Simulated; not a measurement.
PBE-D3(BJ) against PBE0-D3(BJ) for ScH2, multiplicity 2. Each level is taken at its own relaxed geometries (where no basis is named, def2-TZVP; DFT functionals carry a dispersion term only where D3 is named; B3LYP without a tag has the VWN-RPA local term).

The structure compared is the lowest at PBE0-D3(BJ) among those that both levels reach and that pass the checks made (modes over 15 cm⁻¹, clear bonding, no singlet with degenerate open orbitals and, where defined, T1 under 0.022 for singlets or 0.03 for open shells and <S²> within 0.1 of the pure value). Its geometry at PBE-D3(BJ):

```xyz
3

Sc     0.0000     0.5115     0.0000
H      0.0000    -0.4513     1.5414
H      0.0000    -0.4513    -1.5414
```
Charge 0, spin multiplicity 2.

| quantity | BLYP/6-31G* | B3LYP/6-31G* | PBE-D3(BJ) | PBE0-D3(BJ) |
|---|---|---|---|---|
| mean Sc–H bond (Å) | 1.825 | 1.825 | 1.817 | … |
| highest mode (cm⁻¹) | 1512 | 1522 | 1509 | … |
| harmonic zero-point energy (kcal/mol) | 4.99 | 5.03 | 5.02 | … |

Problem. Estimate the withheld PBE0-D3(BJ) values from the levels shown.

Solution. 
- mean Sc–H bond (Å), PBE0-D3(BJ): 1.821
- highest mode (cm⁻¹), PBE0-D3(BJ): 1512
- harmonic zero-point energy (kcal/mol), PBE0-D3(BJ): 5.05

PBE-D3(BJ) − PBE0-D3(BJ): mean Sc–H bond (Å) -0.004; highest mode (cm⁻¹) -4; harmonic zero-point energy (kcal/mol) -0.02.

The ab initio and DFT runs are unrestricted. Only some starts were tried; other isomers or loose complexes may lie lower. Modes are matched by rank, not by symmetry. CCSD(T) was run as well, but none of its ends passes the checks.

PBE0-D3(BJ) is itself an approximate functional, so these are differences between two approximations. Differences are taken before rounding.
Like structures have the same bonds, angles within 12° and torsions within 30°; open shells and d-metal species must also agree within 0.045 Å and 12 % in the top mode, and such a diatomic may not be both longer by over 0.015 Å and stiffer by over 3 % at one level, to screen out the grossest mismatches of electronic state.
The multiplicity was held at 2; other spin states were not compared, and one may lie lower.
Bonds are judged by distance (1.2 times the sum of covalent radii, 1.32 for bridging hydrogen, 1.5 where pieces are held stiffly; atoms across a flat four-ring of two O, N, S or halogen bridges, and doubly bridged s-block atoms, are not joined).
